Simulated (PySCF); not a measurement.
A side-by-side comparison of computed properties.

First species: C3H3F3O2.
SMILES: `COC(=O)C(F)(F)F`

Second species: CF3CH2CO2H, C3H3F3O2.
SMILES: `O=C(O)CC(F)(F)F`

Levels: CAM-B3LYP/def2-SVPD for dipole moment, HOMO energy, LUMO energy, HOMO–LUMO gap, static isotropic polarisability and electronic spatial extent ⟨r²⟩ about the centre of nuclear charge; TDDFT CAM-B3LYP/def2-SVPD for lowest singlet excitation; TDA CAM-B3LYP/def2-SVPD for lowest triplet excitation (Tamm–Dancoff); ΔSCF CAM-B3LYP/def2-SVPD for vertical ionisation energy; PBE0-D3(BJ)/def2-SVP for rotational constant A and rotational constant C. Geometries: PBE0-D3(BJ)/def2-SVP. All species are isolated and taken at one optimised geometry, non-relativistic unless stated. Electronic properties by PySCF.

Dipoles, sizes and rotational constants follow the conformer. The torsions of the flexible species, by atom-mapped SMILES:
- `[CH3:1][O:2][C:3](=[O:4])[C:5]([F:6])([F:7])[F:8]`: C1–O2–C3–O4 0°, O2–C3–C5–F6 -57°
- `[O:1]=[C:2]([OH:3])[CH2:4][C:5]([F:6])([F:7])[F:8]`: O1–C2–C4–C5 122°, C2–C4–C5–F6 -170°, H–O3–C2–O1 -2°

Values for the first species:

* Dipole moment: 3.02 D
* HOMO energy: -10.69 eV
* LUMO energy: 0.13 eV
* HOMO–LUMO gap: 10.82 eV
* Lowest singlet excitation: 5.74 eV
* Lowest triplet excitation (Tamm–Dancoff): 5.18 eV
* Static isotropic polarisability: 46.8 au
* Vertical ionisation energy: 11.72 eV
* Electronic spatial extent ⟨r²⟩ about the centre of nuclear charge: 889 bohr²
* Rotational constant A: 3.633 GHz
* Rotational constant C: 1.342 GHz

Problem. Estimate the same properties for the second species, and the change in each.

Solution. 
```
                                                         property      first     second  second less first
                                                    dipole moment     3.02 D     1.79 D            -1.23 D
                                                      HOMO energy  -10.69 eV  -10.38 eV           +0.31 eV
                                                      LUMO energy    0.13 eV    0.47 eV           +0.34 eV
                                                    HOMO–LUMO gap   10.82 eV   10.85 eV           +0.03 eV
                                        lowest singlet excitation    5.74 eV    5.83 eV           +0.09 eV
                         lowest triplet excitation (Tamm–Dancoff)    5.18 eV    5.31 eV           +0.13 eV
                                  static isotropic polarisability    46.8 au    46.4 au            -0.4 au
                                       vertical ionisation energy   11.72 eV   11.47 eV           -0.25 eV
electronic spatial extent ⟨r²⟩ about the centre of nuclear charge  889 bohr²  896 bohr²           +7 bohr²
                                            rotational constant A  3.633 GHz  3.802 GHz         +0.169 GHz
                                            rotational constant C  1.342 GHz  1.286 GHz         -0.056 GHz
```

On the first: The principal polarisabilities are 38.8, 47.4 and 54.0 au; their mean is the isotropic value. The 10 singlets span 5.74 to 10.14 eV, and their oscillator strengths add up to 0.27.

On the second: The principal polarisabilities are 39.1, 47.5 and 52.5 au; their mean is the isotropic value. No computed singlet falls in the visible range (750 to 380 nm, 1.65 to 3.26 eV); S1 lies 2.57 eV above its blue end.

Wall times with 11 atoms in the input: PBE0-D3(BJ)/def2-SVP geometry optimisation (2 runs), 42 to 50 s each; TDDFT CAM-B3LYP/def2-SVPD (2 runs), 2.1 to 2.2 min each. They ran on one thread (processor not recorded). This isn't a like-for-like benchmark.
